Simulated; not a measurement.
Reaction (redistribution): `[CH3][Zn][Br]` + `C[N](C)[Ga]([F])[SH]` → `C[N](C)[Zn][Br]` + `[CH3][Ga]([F])[SH]`

Gas-phase electronic energies from the program, PBE0-D4/def2-TZVP geometries. CCSD(T)/CBS adds triple-zeta CCSD(T) − MP2 to the extrapolated MP2 energy (def2 sets, frozen cores). DFT in def2-TZVPP. For Br, Ga outer-core shells are correlated without core-valence functions, which leaves a few kJ/mol of doubt a bond. Scalar relativity is left out up to krypton. One conformer a species, not always the lowest.

| level | ΔE (kcal/mol) |
| --- | --- |
| B2PLYP | 7.4 |
| MP2/def2-TZVPP | 8.4 |
| SCS-MP2/def2-QZVPP | 7.6 |
| HF/CBS(def2) | 6.5 |

**Question.** What does CCSD(T)/CBS give? (Estimate.)

**Answer.** The calculation gave: +7.4 kcal/mol. The listed levels differ from it by 0.0, 1.0, 0.2, -0.9 kcal/mol.

Largest T1 diagnostic among the species: 0.013.

The D4 term adds +0.9 kcal/mol with B3LYP and +0.5 kcal/mol with PBE0; it sums over pairs of atoms, weighted by their polarisabilities, and B3LYP, whose exchange is more repulsive, gets the larger term. In def2-TZVPP, CCSD(T) changes the Hartree–Fock value by +1.1 kcal/mol (the triples alone add +0.2 kcal/mol) and MP2 changes it by +1.5 kcal/mol.

B3LYP here is the variant with VWN-RPA as its local correlation; programs differ in this.

CCSD(T)/CBS has its own doubt, a few kJ/mol and more with outer-core shells, so smaller differences from it don't rank the levels.

Wall times of runs on species here (6 to 13 atoms): PBE0-D4/def2-TZVPP single point (4 runs), 1.9 to 9 s each on 2 to 4 threads, plus one NVIDIA H100 GPU for 2 of the runs; PBE0-D4/def2-TZVP vibrational analysis (3 runs), 59 s to 6.3 min each on 2 to 4 threads, plus one NVIDIA H100 GPU for one of the runs. They ran on AMD EPYC 7R13 or Arm Neoverse V1 (where recorded). Some hosts and some GPUs were shared with other jobs. The program was a development build.
